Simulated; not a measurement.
One change: `OCB[SiH2]F` becomes `OCBCl`.

PBE0-D4/def2-TZVP geometries, multiplicity 1. Each molecule was computed in one conformer, which needn't be the lowest. `OCB[SiH2]F` holds a close contact that its SMILES doesn't draw: H···B 1.47 Å.

| property | `OCB[SiH2]F` |
| --- | --- |
| ideal-gas entropy at 298 K and 1 bar (rigid rotor, harmonic PBE0-D4/def2-TZVP) / J/(mol·K) | 343 |
| HOMO energy (B3LYP/def2-TZVPP) / eV | -7.99 |
| size of the dipole moment (B3LYP/def2-TZVPP) / D | 2.08 |
| LUMO energy (PBE/def2-TZVPP) / eV | -1.83 |
| HOMO–LUMO gap (PBE/def2-TZVPP) / eV | 5.01 |
| LUMO energy (ωB97M-V/def2-TZVPP) / eV | 1.01 |

Give the same properties after the change, and the shifts. (An estimate is asked.)

The calculation gave: 
```tsv
property	`OCBCl`	shift
ideal-gas entropy at 298 K and 1 bar (rigid rotor, harmonic PBE0-D4/def2-TZVP) / J/(mol·K)	306	-37
HOMO energy (B3LYP/def2-TZVPP) / eV	-7.86	0.13
size of the dipole moment (B3LYP/def2-TZVPP) / D	1.24	-0.84
LUMO energy (PBE/def2-TZVPP) / eV	-2.45	-0.62
HOMO–LUMO gap (PBE/def2-TZVPP) / eV	4.00	-1.01
LUMO energy (ωB97M-V/def2-TZVPP) / eV	0.56	-0.45
```

With PBE0 the HOMO rises by 0.07 eV and the LUMO falls by 0.55 eV, so the gap narrows by about 0.62 eV. PBE moves the HOMO by 0.40 eV and ωB97M-V by -0.13 eV. The zero-point energy changes by -46.8 kJ/mol with -9 modes. Dipoles are sizes alone; their direction can turn.

Positive LUMOs are unbound, so they and the gaps depend on the basis.

B3LYP here is the variant with VWN-RPA as its local correlation; programs differ in this.

Wall-clock times of runs on species here (8 to 11 atoms): PBE0-D4/def2-TZVPP single point (2 runs), 2.1 to 2.7 s each; B97M-V/def2-TZVPP single point (2 runs), 6.5 to 10 s each; wB97M-V/def2-TZVPP single point (2 runs), 9 to 10 s each; PBE0-D4/def2-TZVP relaxation (2 runs), 25 to 31 s each; PBE0-D4/def2-TZVP vibrational analysis (2 runs), 99 s to 1.9 min each. They ran on 2 to 4 threads of Arm Neoverse V1 or Arm Neoverse V2. The hosts were shared, and the program was a development build.
